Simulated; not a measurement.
Ionisation ladder of radon, from Rn26+ to Rn37+. Each ion is in the ground configuration listed by NIST, and IE = E(next ion) - E(this ion). Calculated with a radial shooting solver on a logarithmic mesh with Libxc functionals: non-relativistic Kohn-Sham, r2SCAN, spin-polarised, spherical densities, point nucleus; open shells are filled with parallel spins first (spin-orbit coupling, left out, can overturn this in heavy ions); meta-GGA in the generalised Kohn-Sham scheme; relativity is left out, which matters for an element this heavy.

species   configuration  IE, Delta-SCF (eV)  -e(HOMO) (eV)     HOMO  <r> HOMO (bohr)
Rn26+    [Kr] 4d10 4f14              917.76         891.01       4f            0.382
Rn27+    [Kr] 4d10 4f13              971.93         944.68  4f down            0.378
Rn28+    [Kr] 4d10 4f12                   ?         999.35  4f down            0.373
Rn29+    [Kr] 4d10 4f11                   ?         1055.0  4f down            0.369
Rn30+    [Kr] 4d10 4f10              1140.3         1111.6  4f down            0.365
Rn31+     [Kr] 4d10 4f9              1198.3         1169.1  4f down            0.360
Rn32+     [Kr] 4d10 4f8              1257.1         1227.5  4f down            0.357
Rn33+     [Kr] 4d10 4f7                   ?         1306.5    4f up            0.351
Rn34+     [Kr] 4d10 4f6              1399.1         1367.9    4f up            0.347
Rn35+     [Kr] 4d10 4f5              1461.9         1430.4    4f up            0.343
Rn36+     [Kr] 4d10 4f4                   ?         1493.7    4f up            0.340
Rn37+     [Kr] 4d10 4f3              1590.3         1557.9    4f up            0.337

Estimate the withheld Delta-SCF values.

Answer. Rn28+: 1027.1 eV (NIST 980); Rn29+: 1083.2 eV (NIST 1050); Rn33+: 1337.1 eV (NIST 1310); Rn36+: 1525.7 eV (NIST 1520).

Run times: 13 timed runs behind this needed 0.14 to 3.5 s of wall time each (median 0.16 s), on one thread (processor not recorded).
